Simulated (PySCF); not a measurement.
# [Eu(CN)3]− at several levels of theory

Computed with PySCF 2.14.0 (density fitting, no spin-orbit coupling) at the geometry relaxed with PBE0:

```xyz
7
[Eu(CN)3]− (singlet in the valence; each metal's 4f electrons, 7 of them, lie in its core potential, out of spins and levels)
Eu    0.0000    0.0000    0.0000
C     2.6275    0.0000    0.0000
N     3.7969    0.0000    0.0000
C    -1.3138    2.2755    0.0000
N    -1.8984    3.2882    0.0000
C    -1.3137   -2.2755    0.0000
N    -1.8984   -3.2882    0.0000
```

```tsv
level	basis	state	HOMO (eV)	gap (eV)	charge on Eu1 (e)	population of f-type functions on Eu1 (polarisation alone where 4f lies in the core)	dipole about the centre of mass (D)	largest force component (eV/Å)
PBE0	Eu lcecp-0-SVP with ECP53, C def2-SVP, N def2-SVP	singlet	–	–	0.82	0.02	0.00	0.00
revPBE	the same	singlet	–	–	0.66	0.01	0.00	1.80
TPSS	the same	singlet	–	–	0.75	0.01	0.00	1.20
```

In the lcecp rows the 4f levels are missing from HOMO and gap, and the state counts the valence alone.

Charges are Mulliken's, which hang on the basis. The relaxation used the grid (50, 194), these runs (75, 302) or, all-electron (x2c bases, spin-free X2C Hamiltonian), (99, 590).

**Question.** What does PBE0 with Eu lcecp-0-TZVP with ECP53, C def2-TZVP, N def2-TZVP give here?

**Answer.** state singlet, charge on Eu1 (e) 1.31, population of f-type functions on Eu1 (polarisation alone where 4f lies in the core) 0.02, dipole about the centre of mass (D) 0.00, largest force component (eV/Å) 0.88. Time: 38 s on 2 threads of Arm Neoverse N1, on a shared host, from free ions and atoms.

An lcecp potential fixes the number of 4f electrons, so in runs with it no electron can move into or out of that shell.
